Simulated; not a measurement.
Program: an electronic-structure code.

The input (input.yaml):

```yaml
crystal:
  periodic: [false, false, false]
  atoms:
    - { symbol: Ta, position_ang: [-0.377951, -0.133922, -0.038099] }
    - { symbol: Cl, position_ang: [2.014887, -0.510315, 0.013927] }
    - { symbol: O, position_ang: [0.003778, -0.215942, 1.915293] }
    - { symbol: H, position_ang: [0.99258, -0.304902, 2.075338] }
    - { symbol: O, position_ang: [-0.053169, 0.047557, -1.918342] }
    - { symbol: H, position_ang: [0.609562, -0.45921, -2.414941] }
    - { symbol: O, position_ang: [-1.40298, 1.410794, 0.08381] }
    - { symbol: H, position_ang: [-1.81877, 1.819079, 0.939364] }
    - { symbol: O, position_ang: [-1.6144, -1.565363, 0.193758] }
    - { symbol: H, position_ang: [-1.751224, -1.346368, 1.2136] }
basis:
  gaussian: { orbitals: def2-SVP }
hamiltonian:
  xc: pbe
md:
  timestep: 0.5
  n_steps: 25
  ensemble: nvt_langevin
  temperature: 500.0
  initial_velocities: maxwell_boltzmann
  seed: 616069
  temperature_schedule: [{ n_steps: 500, end_temperature: 100.0 }]
```

Command:

```bash
$ dft run input.yaml --threads 2 --pin off --max-ram 3072MiB --backend cpu --events-out ev --progress --plain --runs-dir out
```

Task: Does this input run?

Result: The program refused the input.

```
Error: invalid value for `md.temperature_schedule`: takes 500 steps (the sum of its n_steps), more than the run's md.n_steps: 25 — raise that, or shorten the schedule
```

Timing: a run of the PBE/def2-SVP dynamics calculation behind this (10 atoms in its input) lasted 0.03 s of wall time on 2 threads of Arm Neoverse V1. The host was shared, and the program was a development build.
